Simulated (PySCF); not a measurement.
H3BClN (SMILES NBCl), singlet, geometry from GFN2-xTB; HF/6-31G, IEF-PCM(water) in PySCF.

A correct input:

PySCF was given this input:
```python
from pyscf import gto, scf, solvent

mol = gto.M(
    atom='''
B    -0.74207550   -0.14545416    0.16847328
H    -1.48423177   -0.77356190    0.81849369
Cl    0.95718618   -0.37189337    0.34091595
N    -1.19154924    0.78601962   -0.74671519
H    -2.16362114    0.98184994   -0.91150417
H    -0.57308996    1.33903266   -1.31792067
''',
    basis='6-31g',
    verbose=4,
)

mf = scf.RHF(mol)
mf = mf.PCM()
mf.with_solvent.method = 'IEF-PCM'
mf.with_solvent.eps = 78.3553
mf.kernel()
```

It converges to -540.40416 Eh.

Edit:
```diff
 mf = mf.PCM()
-mf.with_solvent.method = 'IEF-PCM'
+mf.with_solvent.method = 'IEFPCM-SMD'
 mf.with_solvent.eps = 78.3553
```

Problem. What does the program do after this edit?

Solution. The model's name is misspelt. The program stops before any SCF cycle: `RuntimeError: Unknown implicit solvent model: IEFPCM-SMD`.

Edit:
```diff
 mf.with_solvent.method = 'IEF-PCM'
-mf.with_solvent.eps = 78.3553
+mf.with_solvent.eps = 'water'
 mf.kernel()
```

Problem. What happens when this is run?

Solution. Eps was given the solvent's name. The program stops before any SCF cycle: `TypeError: unsupported operand type(s) for -: 'str' and 'float'`.
